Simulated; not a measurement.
Reaction (ligand exchange at a Zr–N bond): `O=C=[N][Zr]([F])([F])[F]` + NH₃ → `[NH2][Zr]([F])([F])[F]` + `N=C=O`

Program: an electronic-structure code. Geometries: PBE0-D4/def2-TZVP. ΔE: electronic, gas phase. CCSD(T)/CBS adds triple-zeta CCSD(T) − MP2 to the extrapolated MP2 energy (def2 sets, frozen cores). This one scheme is used for every species. DFT in def2-TZVPP. HSE06 is defined as in plane-wave codes. def2 core potentials past Kr. For Zr outer-core shells are correlated without core-valence functions, which leaves a few kJ/mol of doubt a bond. Each species was taken in one conformer, which may not be the lowest.

```tsv
species	HSE06-D4 energy (Eh)
`O=C=[N][Zr]([F])([F])[F]`	-514.70839
NH₃	-56.51284
`[NH2][Zr]([F])([F])[F]`	-402.63349
`N=C=O`	-168.56201
```

Task: Work out ΔE.

Result: ΔE = (-402.63349) + (-168.56201) − (-514.70839) − (-56.51284) = 0.02573 Eh = +67.6 kJ/mol. CCSD(T)/CBS gives +69.4 kJ/mol.

Largest T1 diagnostic among the species: 0.018.

In def2-TZVPP, CCSD(T) changes the Hartree–Fock value by −10.9 kJ/mol (the triples alone add −0.4 kJ/mol) and MP2 changes it by −9.4 kJ/mol. Leaving LDA and LC-ωPBE aside and taking each functional with its dispersion term where it has one, the values, not all of them listed here, spread over 11.1 kJ/mol, from PBE-D4 to B97M-V. LDA lies −4.9 kJ/mol from PBE without D4.

Wall times of runs on species here (4 to 7 atoms): PBE-D4/def2-TZVPP single point (4 runs), 1.1 to 5.5 s each; CCSD(T)/def2-TZVPP single point (4 runs), 1.6 s to 12 min each. They ran on 2 to 4 threads of various AMD EPYC and Arm Neoverse processors (where recorded). Some hosts were shared, so the times are rough. The program was a development build.
